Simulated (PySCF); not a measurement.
## ¹⁵N chemical shifts

A single conformation, one averaged value for each set of equivalent atoms, gas phase, non-relativistic Hamiltonian. GFN2-xTB geometry; NMR shieldings at PBE0/pcSseg-1/GIAO; PySCF 2.14.0 with density-fitted response routines.

Shieldings were converted by a linear fit to measured shifts: ¹⁵N: δ = -148.07 − 0.921σ (rms 6.3 ppm, 71 shifts vs CH3NO2, solution or neat liquid). A few per cent of atoms miss by over 2 rms, more outside the fitted compound classes.

Q: Give the ¹⁵N shifts of `Cn1ccnc1F`, `Cc1snnc1C(F)(F)F`, `CCCCn1cccc1C#N`, `Cc1nnc(C(F)(F)F)s1`, `Clc1ncon1`.

A: 
| compound | environment | δ (ppm) |
| --- | --- | --- |
| [CH3:1][n:2]1[cH:3][cH:4][n:5][c:6]1[F:7] | N5: pyridine-type nitrogen of an azole | -156.7 |
| [CH3:1][n:2]1[cH:3][cH:4][n:5][c:6]1[F:7] | N2: pyrrole-type ring nitrogen | -248.7 |
| [CH3:1][c:2]1[s:3][n:4][n:5][c:6]1[C:7]([F:8])([F:9])[F:10] | N5: pyridine-type nitrogen of an azole | 42.9 |
| [CH3:1][c:2]1[s:3][n:4][n:5][c:6]1[C:7]([F:8])([F:9])[F:10] | N4: pyridine-type nitrogen of an azole | 20.1 |
| [CH3:1][CH2:2][CH2:3][CH2:4][n:5]1[cH:6][cH:7][cH:8][c:9]1[C:10]#[N:11] | N11: nitrile nitrogen | -94.8 |
| [CH3:1][CH2:2][CH2:3][CH2:4][n:5]1[cH:6][cH:7][cH:8][c:9]1[C:10]#[N:11] | N5: pyrrole-type ring nitrogen | -212.6 |
| [CH3:1][c:2]1[n:3][n:4][c:5]([C:6]([F:7])([F:8])[F:9])[s:10]1 | N4: pyridine-type nitrogen of an azole | -11.9 |
| [CH3:1][c:2]1[n:3][n:4][c:5]([C:6]([F:7])([F:8])[F:9])[s:10]1 | N3: pyridine-type nitrogen of an azole | -34.2 |
| [Cl:1][c:2]1[n:3][cH:4][o:5][n:6]1 | N6: pyridine-type nitrogen of an azole | -33.1 |
| [Cl:1][c:2]1[n:3][cH:4][o:5][n:6]1 | N3: pyridine-type nitrogen of an azole | -126.0 |

Q: Order these by ¹⁵N shift, lowest first.
A. C=C[C@@H](CF)C(=O)NC
B. CS[SiH2]O[Si@H](N)O
C. C#CC(=O)c1ccccn1

A: B (-365.4 ppm, nitrogen bonded to Si, 2 H), A (-279.9 ppm, amide-type nitrogen), C (-58.0 ppm, pyridine-type ring nitrogen).

Cost: 8 timed runs behind this (PBE0/pcSseg-1 NMR shielding; inputs of 7 to 23 atoms) needed 9.7 to 84 s of wall time each (median 36 s), on one thread of various Arm Neoverse and Intel Xeon processors (where recorded). Some hosts were shared with other jobs, which can slow a run.
